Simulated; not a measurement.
A set of 12 reactions (isomerisation), with CCSD(T)/CBS values in kJ/mol:

```json
{"reaction": "`FC1C=CC1` → `CC1=CC1F`", "ΔE": "60.3"}
{"reaction": "`C=C(F)C=C(F)F` → `FC1=CCC1(F)F`", "ΔE": "13.9"}
{"reaction": "`CC1(C)C=N1` → `CCCC#N`", "ΔE": "-171.4"}
{"reaction": "`BOCCC` → `BC(C)(C)O`", "ΔE": "125.6"}
{"reaction": "`[SiH3][SiH]1CCS1` → `S[SiH]1C[SiH2]C1`", "ΔE": "-96.5"}
{"reaction": "`C[Si]1(Cl)CN1` → `C=C[SiH](N)Cl`", "ΔE": "-93.8"}
{"reaction": "`O[SiH2][SnH2][SiH3]` → `[SiH3][SiH2][O][SnH3]`", "ΔE": "20.1"}
{"reaction": "`COC1CO1` → `COC(C)=O`", "ΔE": "-189.6"}
{"reaction": "`C=C(F)C=C(F)F` → `CC#CC(F)(F)F`", "ΔE": "0.8"}
{"reaction": "`CN[SiH](N)O` → `N[SiH2]NCO`", "ΔE": "175.2"}
{"reaction": "`C[SiH2]B(O)O` → `OCOB[SiH3]`", "ΔE": "273.6"}
{"reaction": "`BC1O[AsH][SiH2]1` → `O[SiH]1CB[AsH]1`", "ΔE": "-265.2"}
```

Calculated with an electronic-structure code (gas phase, PBE0-D4/def2-TZVP geometries, no zero-point term in ΔE). CCSD(T)/CBS is the MP2 limit (def2-TZVPP, def2-QZVPP) plus CCSD(T) − MP2 in def2-TZVPP, frozen cores. DFT in def2-TZVPP. B3LYP here is the variant with VWN-RPA as its local correlation; programs differ in this. def2 core potentials past Kr. For As, Sn outer-core shells are correlated without core-valence functions, which leaves a few kJ/mol of doubt a bond. Scalar relativity is left out up to krypton. One conformer a species, not always the lowest. Close contacts that the SMILES don't draw, and that count in the energies: O···B 1.66 Å in `BC(C)(C)O`.

Task: Give the mean, mean absolute and largest difference (level minus CCSD(T)/CBS, kJ/mol) for: PBE-D4, r2SCAN-D4, PBE0-D4, B3LYP-D4, B2PLYP, r2SCAN, PBE0, HF/def2-TZVPP, MP2/def2-TZVPP, CCSD/def2-TZVPP, MP2/def2-QZVPP, SCS-MP2/def2-QZVPP, HF/CBS(def2), MP2/CBS(def2). (Estimate.)

Result: the program gave:
```tsv
level	mean	mean absolute	largest
PBE-D4	7.3	15.2	26.2
r2SCAN-D4	3.7	9.0	19.2
PBE0-D4	5.0	9.5	21.0
B3LYP-D4	3.7	9.8	24.5
B2PLYP	0.6	6.3	16.3
r2SCAN	3.7	8.9	18.8
PBE0	5.0	9.3	21.7
HF/def2-TZVPP	-5.6	15.9	42.7
MP2/def2-TZVPP	-2.1	5.6	-14.2
CCSD/def2-TZVPP	-1.2	3.4	-9.8
MP2/def2-QZVPP	-1.8	6.5	-13.3
SCS-MP2/def2-QZVPP	-2.0	3.4	-12.0
HF/CBS(def2)	-5.3	15.9	44.2
MP2/CBS(def2)	-1.7	7.4	-16.6
```

The largest T1 diagnostic in the set is 0.014, for `BC1O[AsH][SiH2]1` (customary mark 0.02).

CCSD(T)/CBS is a level of theory with its own doubt, and the functionals carry their triple-zeta basis error, so these figures describe this set and don't rank the functionals.

Wall times of runs on species here (10 to 14 atoms): PBE-D4/def2-TZVPP single point (23 runs), 1.2 to 4.1 s each; PBE0-D4/def2-TZVPP single point (23 runs), 1.2 to 5.5 s each; r2SCAN-D4/def2-TZVPP single point (23 runs), 1.8 to 7.5 s each; MP2/def2-QZVPP single point (23 runs), 11 to 45 s each; PBE0-D4/def2-TZVP vibrational analysis (11 runs), 76 s to 3.6 min each; CCSD(T)/def2-TZVPP single point (23 runs), 64 s to 5.6 min each. They ran on 2 to 4 threads of various AMD EPYC, Arm Neoverse and Intel Xeon processors (where recorded). Some hosts were shared, so the times are rough. The program was a development build.
